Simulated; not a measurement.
Coupled-cluster diagnostics for the cluster NiO2⁻.

Geometry of the doublet (PBE0-D4/def2-TZVPD):

```xyz
3

Ni   -0.0023   -0.0269    0.0115
O    -0.1296   -1.5270    0.6525
O     0.1319    1.5539   -0.6640
```

Correlated methods freeze 7 core orbitals; core or outer-core shells of Ni are correlated, in sets that lack core-valence functions. At PBE0-D4/def2-TZVPD a triplet of charge 0 lies 0.99 eV below the restricted singlet at the same geometry. The structure comes from a short search, and lower isomers may exist.

Geometry of the charge -1 quartet (PBE0-D4/def2-TZVPD):

Cartesian coordinates in Å:
```
Ni -0.0002 0.0000 -0.0001
O 1.5208 -0.3089 0.5692
O -1.5206 0.3089 -0.5692
```

Task: Estimate the CCSD(T) correlation energy, the shares of MP2 and (T), T1 and the reference's ⟨S²⟩ for: charge -1, doublet, own geometry in def2-TZVPPD; charge -1, quartet, own geometry in def2-TZVPPD; charge 0, singlet, vertical in def2-TZVPPD; and the rough time on 4 threads of Arm Neoverse V2 on a shared host.

Result: 
| state | basis | correlation (eV) | MP2 share (%) | (T) share (%) | T1 | ⟨S²⟩ (pure) | wall time | remarks |
| --- | --- | --- | --- | --- | --- | --- | --- | --- |
| charge -1, doublet, own geometry | def2-TZVPPD | -33.408 | 96.7 | 4.8 | 0.085 | 1.75 (0.75) | 54 s | large T1, spin-contaminated |
| charge -1, quartet, own geometry | def2-TZVPPD | -33.642 | 93.9 | 4.7 | 0.099 | 4.20 (3.75) | 1.8 min | large T1, spin-contaminated |
| charge 0, singlet, vertical | def2-TZVPPD | -37.276 | 98.3 | 7.2 | 0.080 | 0.00 (0.00) | 34 s | flagged by the program, large T1, restricted SCF unstable |
Customary marks for T1 are 0.02 (closed shells), 0.045 (open shells) and about 0.05 (3d metals). T1 exceeds 0.02 in 3 of 3 rows and 0.045 in 3; the higher it lies, the less the single-reference result can be trusted.
